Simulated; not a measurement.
One reagent, a row of partners

Four-centre ligand exchange: SiH₄ meets different reagents, and the same bond of it breaks. Each row is one chosen step, not always the lowest open to these reactants.

Gas-phase electronic energies, without zero-point energy, by CCSD(T) at an estimated basis limit (MP2 extrapolated from triple and quadruple zeta, plus CCSD(T) − MP2 in triple zeta); the program, def2-TZVPP and QZVPP, frozen cores, on PBE0-D4/def2-TZVP structures. Extrapolation: Hartree–Fock as exp(−7.88 √X), correlation as X^−2.97. All energies, in eV, count from the separated reactants, without counterpoise correction; the start and end structures are the complexes reached by relaxing down from the saddle, and deeper ones may exist. Brackets give SMILES, or, where every atom is bracketed, only which atoms are joined. Steps whose reference was doubtful or whose search ended elsewhere are left out.

| reactants | products | broken | formed | start structure | saddle | end structure | saddle by PBE0-D4/TZ |
| --- | --- | --- | --- | --- | --- | --- | --- |
| C₂H₇AlO ([CH3][Al]([CH3])[OH]) + SiH₄ | CH₇AlOSi ([CH3][Al]([OH])[SiH3]) + CH₄ | Al–C, H–Si | Al–Si, C–H | -0.169 | ? | -0.209 | 1.299 |
| BNH₄ ([BH2][NH2]) + SiH₄ | BSiH₅ ([BH2][SiH3]) + NH₃, still joined by a dative B–N bond | B–N, H–Si | B–Si, H–N | -0.061 | 2.081 | 0.255 | 1.740 |
| SiNH₅S ([NH2][SiH2][SH]) + SiH₄ | Si₂NH₇ ([NH2][SiH2][SiH3]) + H₂S | H–Si, S–Si | H–S, Si–Si | -0.089 | 2.565 | 0.708 | 2.243 |
| BH₃O₃ ([OH][B]([OH])[OH]) + SiH₄ | BSiH₅O₂ ([OH][B]([OH])[SiH3]) + H₂O | B–O, H–Si | B–Si, H–O | -0.097 | 2.884 | 1.272 | 2.553 |

Problem. What is the height of the saddle for C₂H₇AlO ([CH3][Al]([CH3])[OH]) + SiH₄? (Judge from chemistry; the value comes from the calculation.)

Solution. By the calculation: 1.629 eV relative to the separated reactants, the lowest of the series; above its start structure the barrier is 1.629 − (-0.169) ≈ 1.798 eV.

Problem. How do the PBE0-D4 saddles lie against the coupled-cluster estimate?

Solution. All lower, by 0.323 to 0.341 eV.

The T1 diagnostic stays at or below 0.014.

For scale, one of the runs: CCSD(T)/def2-TZVPP, 331 basis functions, launched by `dft run in.yaml --threads 8 --pin off --events-out ev --progress --plain --max-ram 19148MiB`. Time: 3.7 min of wall clock on 8 CPU threads of an Arm Neoverse V2; the host was shared. Peak host memory: 14 GiB.
